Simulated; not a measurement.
Total energies of Ru(C5H4Me)(CO)2(COMe) (C₁₀H₁₀O₃Ru) from the program at PBE-D4/def2-TZVP, gas phase (1 Eh = 27.2114 eV = 2625.5 kJ/mol). The reference geometry is relaxed at PBE-D4/def2-SVP.

Cartesian coordinates in Å:
```
Ru -0.500 -0.052 0.097
C 1.365 -1.403 -0.319
C 2.131 -2.189 0.703
C 0.274 -1.861 -1.117
C -0.112 -0.806 -2.031
C 0.759 0.302 -1.806
C 1.639 -0.037 -0.730
H 2.478 -1.547 1.536
H 3.030 -2.651 0.243
H 1.516 -3.004 1.131
H -0.184 -2.856 -1.056
H -0.910 -0.856 -2.780
H 0.711 1.267 -2.324
H 2.436 0.600 -0.325
C -0.141 0.296 1.880
O 0.153 0.444 3.001
C -2.230 -0.613 0.500
O -3.301 -0.997 0.757
C -1.369 1.818 -0.266
C -1.480 2.837 0.856
O -1.763 2.070 -1.388
H -1.976 3.759 0.491
H -2.053 2.403 1.700
H -0.471 3.077 1.247
```

```json
{"state": "charge 0 singlet", "geometry": "reference", "energy (Eh)": "-707.36419"}
{"state": "charge 1 doublet", "geometry": "reference", "energy (Eh)": "-707.09248"}
{"state": "charge 1 doublet", "geometry": "relaxed at PBE-D4/def2-SVP", "energy (Eh)": "-707.09961"}
{"state": "charge -1 doublet", "geometry": "reference", "energy (Eh)": "-707.35521"}
{"state": "charge 0 triplet", "geometry": "relaxed at PBE-D4/def2-SVP", "energy (Eh)": "-707.28348"}
{"state": "free Ru atom (quintet)", "geometry": "–", "energy (Eh)": "-94.81719"}
{"state": "free C atom (triplet)", "geometry": "–", "energy (Eh)": "-37.79597"}
{"state": "free H atom (doublet)", "geometry": "–", "energy (Eh)": "-0.49962"}
{"state": "free O atom (triplet)", "geometry": "–", "energy (Eh)": "-75.00967"}
```

In the def2 sets Ru takes a core potential; there is no spin–orbit coupling. Single mean-field runs in def2-TZVP are fitted with def2-universal-jkfit.

Question: Work out the vertical ionisation energy to the doublet.

Answer: E(charge 1 doublet) − E(charge 0 singlet) = -707.09248 − (-707.36419) = 0.27171 Eh = 7.39 eV. For comparison, −ε of the highest occupied level is 4.97 eV at this level, 2.42 eV less.

Question: Work out the vertical electron affinity, to the doublet.

Answer: E(charge 0 singlet) − E(charge -1 doublet) = -707.36419 − (-707.35521) = -0.00898 Eh = -0.24 eV; negative, so the extra electron isn't bound. The basis lacks diffuse functions, which makes affinities too small.

Question: Give the fundamental gap IE − EA, the Mulliken electronegativity (IE + EA)/2 and the hardness (IE − EA)/2.

Answer: From the values in Eh: IE − EA = 0.27171 − (-0.00898) = 0.28069 Eh = 7.64 eV; (IE + EA)/2 = 3.57 eV; (IE − EA)/2 = 3.82 eV. The HOMO–LUMO gap of the same run is 2.98 eV, 4.66 eV smaller than the fundamental gap.

Question: How much does the charge 1 doublet relax, and what is the adiabatic ionisation energy?

Answer: Relaxation: -707.09248 − (-707.09961) = 0.00713 Eh = 0.19 eV. Adiabatic ionisation energy: 0.26458 Eh = 7.20 eV, without zero-point energy. 

Question: Which of the charge 0 states is lowest, and how far above it are the others?

Answer: The singlet. triplet: -707.28348 − (-707.36419) = 0.08071 Eh = 211.9 kJ/mol. A quintet, which d6 allows, wasn't run and may lie lower.

Question: What is the binding energy per atom against free atoms?

Answer: Atoms: 1 × (-94.81719) + 10 × (-37.79597) + 10 × (-0.49962) + 3 × (-75.00967) = -702.80210 Eh. Binding: -702.80210 − (-707.36419) = 4.56209 Eh = 124.14 eV, or 5.17 eV for each of 24 atoms (no zero-point energy, no counterpoise term).

At PBE-D4/def2-TZVP the highest occupied level of the charge -1 doublet lies above zero (up to 2.50 eV). By energy differences it is unbound by 0.24 eV (vertical, to the charge 0 singlet, at PBE-D4/def2-TZVP) and held by the finite basis.

Cost: 5 timed runs behind this (PBE-D4/def2-TZVP single point; inputs of 24 atoms) took 3.5 to 9 s of wall time each (median 4.9 s), on one NVIDIA H100 GPU, with 2 threads of AMD EPYC 7R13. Launch command: `dft run in.yaml --threads 2 --pin off --events-out ev --progress --plain --max-ram 22528MiB --backend cuda --devices 0, --max-vram 18GiB`. The hosts and some GPUs were shared, and the program was a development build.
